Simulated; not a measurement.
Reactions of `[I][SnH]([I])[I]`.

Calculated with an electronic-structure code (gas phase, PBE0-D4/def2-TZVP geometries, no zero-point term in ΔE). CCSD(T)/CBS is the MP2 limit (def2-TZVPP, def2-QZVPP) plus CCSD(T) − MP2 in def2-TZVPP, frozen cores. This one scheme is used for every species, atoms too. For atomizations the MP2-based limit and the directly extrapolated one differ by several kJ/mol either way, and by 10 to 25 for some Ge, Se and Sn compounds, so smaller differences from it don't rank the levels. Functionals use def2-TZVPP. No spin–orbit coupling; open shells (•) take unrestricted orbitals. Spin–orbit coupling would lower the free atoms: strongly for I, Sn. def2 core potentials past Kr. For I, Sn outer-core shells are correlated without core-valence functions, so the limit isn't a true one: a few kJ/mol of doubt a bond, and 10 to 20 or more in all where bonds break to atoms. Each species was taken in one conformer, which may not be the lowest.

```json
{"reaction": "`[I][SnH]([I])[I]` + `C=CF` → `[I][SnH2][I]` + `F/C=C\\I`", "HF/CBS(def2) (eV)": "1.81", "PBE0-D4 (eV)": "1.69", "CCSD(T)/CBS(def2) (eV)": "1.75"}
{"reaction": "`[I][SnH]([I])[I]` → H• + 3 I• + Sn•", "HF/CBS(def2) (eV)": "6.81", "PBE0-D4 (eV)": "10.42", "CCSD(T)/CBS(def2) (eV)": "10.91"}
{"reaction": "`[I][SnH]([I])[I]` + H₂ → `[I][SnH2][I]` + HI", "HF/CBS(def2) (eV)": "0.77", "PBE0-D4 (eV)": "0.96", "CCSD(T)/CBS(def2) (eV)": "1.05"}
{"reaction": "`[I][SnH]([I])[I]` + `C[SiH2]C` → `[I][SnH2][I]` + `C[SiH](C)I`", "HF/CBS(def2) (eV)": "0.16", "PBE0-D4 (eV)": "0.13", "CCSD(T)/CBS(def2) (eV)": "0.18"}
{"reaction": "`[I][SnH]([I])[I]` + `C[SiH](I)C=N` → `[I][Sn]([I])([I])[I]` + `C[SiH2]C=N`", "HF/CBS(def2) (eV)": "-0.11", "PBE0-D4 (eV)": "-0.13", "CCSD(T)/CBS(def2) (eV)": "-0.18"}
```

Largest T1 diagnostic: 0.012, for `C=CF`.

Wall-clock times of runs on species here (2 to 11 atoms): CCSD(T)/def2-QZVPP single point (2 runs), 0.15 to 2.6 s each on 2 threads; PBE0-D4/def2-TZVP vibrational analysis (10 runs), 0.15 s to 3 min each on 2 to 4 threads, plus one NVIDIA H100 GPU for one of the runs. They ran on various AMD EPYC, Arm Neoverse and Intel Xeon processors (where recorded). Some hosts and some GPUs were shared, and the program was a development build.
